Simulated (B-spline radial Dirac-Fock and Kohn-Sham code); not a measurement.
Pa³⁺ 4f7/2: cross section and angular parameters

System: protactinium as Pa³⁺ in the configuration [Rn] 5f2; threshold 390.2 eV (orbital energy of the model). Calculated with a radial B-spline solver, using Dirac-Hartree-Slater photoionisation with a Latter tail; cross sections with all multipoles, angular parameters from the dipole term and its interference with E2.

Input of the calculation (task.json; shells as n, l, electrons):

```json
{"items": [{
  "Z": 91,
  "q": 3,
  "cfg": [[1, 0, 2], [2, 0, 2], [2, 1, 6], [3, 0, 2], [3, 1, 6], [3, 2, 10], [4, 0, 2], [4, 1, 6], [4, 2, 10], [4, 3, 14], [5, 0, 2], [5, 1, 6], [5, 2, 10], [5, 3, 2], [6, 0, 2], [6, 1, 6]],
  "A": 231,
  "rrms": 5.6995,
  "do": "xps",
  "hv": [59.6, 67.1, 95.5, 102.0, 150, 174.0, 191.0, 200, 232.0, 293.0, 392.0, 647.0, 663.0, 703.0, 836.0, 927.0, 1000, 1190.0, 1253.6, 2000, 2400.0, 2600.0, 2960.0, 2984.4, 3860.0, 5414.7, 7100.0, 9251.7, 10300.0, 12600.0]
}]}
```

Run with: `python xray2_run.py task.json out`

For linearly polarised light dσ/dΩ = σ/(4π) [1 + β P₂(cos θ) + (δ + γ cos²θ) sin θ cos φ], with θ from the polarisation vector and φ the angle between the beam and the projection of the electron momentum on the plane normal to the polarisation.

```
hν (eV)  σ (kb)      β       γ      δ
    647    2110  0.387  -0.032  0.005
    663    2040  0.405  -0.034  0.006
    703    1890  0.451  -0.037  0.009
    836    1400  0.596  -0.042  0.018
    927    1130  0.679  -0.039  0.024
   1000     958  0.735  -0.033  0.029
   1190     631  0.845  -0.008  0.041
 1253.6     552  0.873   0.004  0.044
   2000     147  1.035   0.190  0.082
   2400    83.6  1.057   0.305  0.100
   2600    64.6  1.061   0.362  0.108
   2960    42.2  1.059   0.462  0.123
 2984.4    41.0  1.059   0.468  0.124
   3860    17.0  1.033   0.691  0.159
 5414.7    4.98  0.965   1.011  0.220
   7100    1.77  0.891   1.273  0.285
 9251.7   0.621  0.812   1.520  0.364
  10300       ?      ?       ?      ?
  12600   0.174  0.715   1.785  0.482
```

Q: Give the values at 10300 eV.

A: σ = 0.401 kb, β = 0.778, γ = 1.615, δ = 0.402.
